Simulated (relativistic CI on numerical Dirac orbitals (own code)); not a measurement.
**Slater and spin-orbit integrals, Np I**

These numbers are calculated, not measured: Dirac-Coulomb-Breit CI, separate exchange-only KLI orbitals for each configuration, QED by a radiative potential, valence Slater integrals scaled by 0.85, P86 correlation energy added to each configuration (own radial code, finite nucleus).

Slater integrals F^k, G^k are unscaled and averaged over j, outside the closed core [Rn] 7s2; ζ comes from projecting the Hamiltonian with its Breit term on Σ l·s of the shell.

- 5f4.6d: F^2(5f,5f) = 68540, F^4(5f,5f) = 44154, F^6(5f,5f) = 32197, ζ(5f) = 1955.8, F^2(5f,6d) = 23839, F^4(5f,6d) = 12651, G^1(5f,6d) = 15907, G^3(5f,6d) = 11083, G^5(5f,6d) = 8126.4, ζ(6d) = 915.76 cm⁻¹; <r>(5f) = 1.436, <r^2>(5f) = 2.614, <r>(6d) = 3.387, <r^2>(6d) = 14.05 (bohr units).
- 5f4.7p: F^2(5f,5f) = 69905, F^4(5f,5f) = 45123, F^6(5f,5f) = 32930, ζ(5f) = 1938.1, F^2(5f,7p) = 6915.7, G^2(5f,7p) = 1749.2, G^4(5f,7p) = 1531.4, ζ(7p) = 3581.6 cm⁻¹; <r>(5f) = 1.409, <r^2>(5f) = 2.478, <r>(7p) = 5.721, <r^2>(7p) = 37.34 (bohr units).
- 5f5: F^2(5f,5f) = 62587, F^4(5f,5f) = 39990, F^6(5f,5f) = 29059, ζ(5f) = 1802.3 cm⁻¹; <r>(5f) = 1.571, <r^2>(5f) = 3.364 (bohr units).

In this model ζ of a weakly bound d, f or g electron outside closed shells comes out too small, for d by up to a factor of two or three and at times with the wrong sign; that of an outer p electron is too small as well.

For a near-neutral ion this model can misplace configurations by up to about 10,000 cm⁻¹ (more where the count of f electrons changes) and terms by 10 to 25 % of their spread. Rates follow the energies as ν³ (E1, M1) or ν⁵ (E2), so they and the lifetimes can be off by large factors. The fine structure of a lone outer electron comes out too small, for d and f at times inverted, and misplaced configurations move strength between like terms. 15 of the 31 excited levels that our extract of the measured tables holds in this range could be paired (the sources list more); they are missed by 836 cm⁻¹ on average and 2405 at most, and levels without a partner can miss by more. Some levels of the ground configuration have no partner and can miss by 10 % or more.

Averages of the first 7 configurations, taken without configuration mixing, which lowers the lowest level and can move excited configurations by several eV; other configurations of the list can lie among them:

| Configuration | Parity | States | Average energy above the lowest level (eV) |
| --- | --- | --- | --- |
| 5f4.6d | even | 10010 | 5.2 |
| 5f4.7p | odd | 6006 | 6.3 |
| 5f5 | odd | 2002 | 6.2 |
| 5f4.8p | odd | 6006 | 8.9 |
| 5f4.8s | even | 2002 | 8.2 |
| 5f4.9s | even | 2002 | 9.3 |
| 5f3.8s2 | odd | 364 | 18.1 |

The run behind this took 2.2 s of wall time on one thread (processor not recorded).
